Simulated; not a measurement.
Geometry (Å), basis aug-cc-pVDZ:
```xyz
4

Ga     0.26721    -0.24669    -0.31335
F     -1.59772    -0.19658     0.23183
F     -0.62546     1.47894    -0.25813
F      1.30278    -0.43266     1.10562
```

Output of a run of the program:

```
WARN dft: RAYON_NUM_THREADS=1 ignored (pool sized by the plan → 1); use --threads N
Functional definition: HF
integrals: 0.24 GiB planned
1037 factors; integrals over basis functions are off by at most 1.3e-3 eV
mean field: 0.63 GiB planned
mean field evaluation 1: about -60447.7533 eV, gradient 2.6e1 eV
mean field evaluation 2: about -60447.7851 eV, gradient 2.6e1 eV
mean field evaluation 4: about -60450.8075 eV, gradient 3.0e0 eV
mean field evaluation 8: about -60450.9455 eV, gradient 3.0e-1 eV
mean field evaluation 16: about -60450.9520 eV, gradient 7.7e-2 eV
mean field evaluation 32: about -60450.9878 eV, gradient 5.5e-1 eV
mean field evaluation 64: about -60450.9525 eV, gradient 5.6e-3 eV
mean field evaluation 96: about -60450.3314 eV, gradient 7.5e0 eV
mean field evaluation 128: about -60447.3700 eV, gradient 1.6e-2 eV
mean field evaluation 160: about -60449.3312 eV, gradient 1.3e-1 eV
mean field evaluation 192: about -60446.9114 eV, gradient 2.5e0 eV
mean field evaluation 224: about -60449.3321 eV, gradient 2.3e-4 eV
mean field -60451.05211833 eV, -2221.5351901539 hartree, gradient 3.2e-6 eV, S^2 2.019944; 11 other end points of the search recorded, 0 dependent functions left out
determinant -60451.05211833 eV, -2221.5351901539 hartree, with singles and doubles -60469.15719650 eV, -2222.2005395046 hartree
determinant -60450.95252328 eV, -2221.5315301031 hartree, with singles and doubles -60469.29152923 eV, -2222.2054761412 hartree
determinant -60449.33210557 eV, -2221.4719808509 hartree, with singles and doubles -60467.77585764 eV, -2222.1497762378 hartree
determinant -60449.03553252 eV, -2221.4610819921 hartree, with singles and doubles -60467.36343983 eV, -2222.1346201629 hartree
determinant -60451.05211833 eV, -2221.5351901539 hartree, with singles and doubles -60469.24373553 eV, -2222.2037197551 hartree
determinant -60450.95252328 eV, -2221.5315301031 hartree, with singles and doubles -60469.33962341 eV, -2222.2072435697 hartree
determinant -60451.05211833 eV, -2221.5351901539 hartree, with singles and doubles -60469.30096160 eV, -2222.2058227746 hartree
determinant -60450.95252328 eV, -2221.5315301031 hartree, with singles and doubles -60469.34985704 eV, -2222.2076196487 hartree
17 core orbitals not correlated, not the lowest: weight in the atoms' cores, before any rotation towards them, 0.945 or more for the frozen orbitals, at most 0.049 for the correlated occupied ones
reference -60450.95252328 eV, -2221.5315301031 hartree; 13, 11 occupied and 75, 77 virtual orbitals, 1037 factors
densities: 1.18 GiB planned
second order -18.05457121 eV of doubles, -0.00000000 eV of singles
coupled cluster: 0.81 GiB planned
coupled cluster: 1.16 GiB planned
cycle   1  -17.73063912 eV  change   -9.4e-1 eV  update   9.4e-2
cycle   2  -18.25322843 eV  change   -5.2e-1 eV  update   3.8e-2
cycle   3  -18.39956142 eV  change   -1.5e-1 eV  update   2.1e-2
cycle   4  -18.38550122 eV  change    1.4e-2 eV  update   7.9e-3
cycle   5  -18.38710006 eV  change   -1.6e-3 eV  update   4.7e-3
cycle   6  -18.39305150 eV  change   -6.0e-3 eV  update   3.4e-3
cycle   7  -18.39456537 eV  change   -1.5e-3 eV  update   2.6e-3
cycle   8  -18.39652990 eV  change   -2.0e-3 eV  update   1.7e-3
cycle   9  -18.39705855 eV  change   -5.3e-4 eV  update   7.7e-4
cycle  10  -18.39733129 eV  change   -2.7e-4 eV  update   3.1e-4
cycle  11  -18.39739259 eV  change   -6.1e-5 eV  update   1.5e-4
cycle  12  -18.39738366 eV  change    8.9e-6 eV  update   9.6e-5
cycle  13  -18.39737186 eV  change    1.2e-5 eV  update   7.4e-5
cycle  14  -18.39731194 eV  change    6.0e-5 eV  update   6.1e-5
cycle  15  -18.39729704 eV  change    1.5e-5 eV  update   4.7e-5
cycle  16  -18.39731843 eV  change   -2.1e-5 eV  update   2.9e-5
cycle  17  -18.39733897 eV  change   -2.1e-5 eV  update   1.5e-5
cycle  18  -18.39733944 eV  change   -4.7e-7 eV  update   7.6e-6
cycle  19  -18.39733368 eV  change    5.8e-6 eV  update   4.4e-6
cycle  20  -18.39733073 eV  change    3.0e-6 eV  update   2.7e-6
cycle  21  -18.39732862 eV  change    2.1e-6 eV  update   2.0e-6
cycle  22  -18.39732857 eV  change    4.1e-8 eV  update   1.2e-6
perturbative correction -0.49971386 eV, -0.0183641456 hartree
WARN: these amplitudes may be one of several solutions (largest doubles amplitude 0.04, level shift 4.29 eV)
the calculation of the forces begins
densities: 1.57 GiB planned
Total energy: -60469.84956571 eV, -2222.2259836036 hartree
Atom 0 at     0.267212    -0.246687    -0.313350 Å, force     0.035566    -0.081397    -0.207779 eV/Å
Atom 1 at    -1.597723    -0.196581     0.231828 Å, force     0.053085     0.286792    -0.051702 eV/Å
Atom 2 at    -0.625460     1.478944    -0.258133 Å, force    -0.218412    -0.181086     0.085116 eV/Å
Atom 3 at     1.302785    -0.432663     1.105622 Å, force     0.129761    -0.024308     0.174365 eV/Å
Dipole moment:     0.037745    -0.169211    -0.503753 e Å
```

Question: Write an input that produces this run.

Answer: Several could match; the one computed here: 
Input:
```yaml
crystal:
  periodic: [false, false, false]
  atoms:
    - {symbol: Ga, position_ang: [0.26721232, -0.24668693, -0.31335001]}
    - {symbol: F, position_ang: [-1.59772289, -0.19658130, 0.23182836]}
    - {symbol: F, position_ang: [-0.62546003, 1.47894354, -0.25813325]}
    - {symbol: F, position_ang: [1.30278495, -0.43266281, 1.10562158]}
basis:
  gaussian:
    orbitals: aug-cc-pVDZ
magnetization: {spin_polarized: true, initial_magnetization: 2}
correlation: {method: ccsd_t, electrons: outside_noble_gas}
output: {forces: true}
```
